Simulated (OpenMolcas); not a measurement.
Cm4+: moving the ligands

Cm4+ with 7 ligands (fluoride) in pentagonal bipyramidal coordination (D5h) at 2.23 Å. A charge of +0.429 e stands 2.8 Å behind each ligand. Ligand basis ANO-RCC-VDZP.

| Item | Value |
| --- | --- |
| Program | OpenMolcas 26.06 |
| Method | CASSCF |
| Basis | ANO-RCC-VDZP [8s7p5d3f1g] |
| Scalar Hamiltonian | DKH2, point nucleus |
| Active space | 6 electrons in 7 orbitals (5f) |
| State averaging | 2S+1 = 7 even, 7 roots; 2S+1 = 5 even, 105 roots kept (CI in the orbitals of an earlier block, 89 in the spin-orbit step); 2S+1 = 3 even, 138 roots kept (CI in the orbitals of an earlier block, 74 in the spin-orbit step); 2S+1 = 1 even, 32 roots kept (CI in the orbitals of an earlier block, 0 in the spin-orbit step) |
| Spin-orbit coupling | state interaction with AMFI integrals over the reference wave functions |

Runs around this geometry, states. Energies in cm-1 above the lowest state or level, χT in cm3 K/mol.

| R (Å) | Ground state | First state of that spin | First gap with spin-orbit (degeneracies) | χT at 300 K |
| --- | --- | --- | --- | --- |
| 2.15 | 2S+1 = 7 | 320.1 | 2272 (1, 1) | 0.203 |
| 2.23 | 2S+1 = 7 | 37.2 | 2289 (1, 1) | 0.195 |
| 2.34 | 2S+1 = 7 | 186.2 | 2325 (1, 1) | 0.189 |

High states are left out of the spin-orbit mixing, so the order of close 5f levels may be wrong. Without dynamic correlation the ligand-field splitting of an f shell can come out too small, at times by half. No measured value stands beside these numbers; the geometry is a model, was not optimised and need not be the one that this ion takes.

A state without a sure symmetry label is named by its multiplicity alone.

Cost: 3 timed runs behind this (inputs of 8 atoms) needed 3 to 6.7 min of wall time each, on one thread of various Arm Neoverse and Intel Xeon processors. Launch command: `OMP_NUM_THREADS=1 MOLCAS_MEM=2457 MOLCAS_PROJECT=a pymolcas a.inp > a.log`. The hosts were shared, so the times are rough.
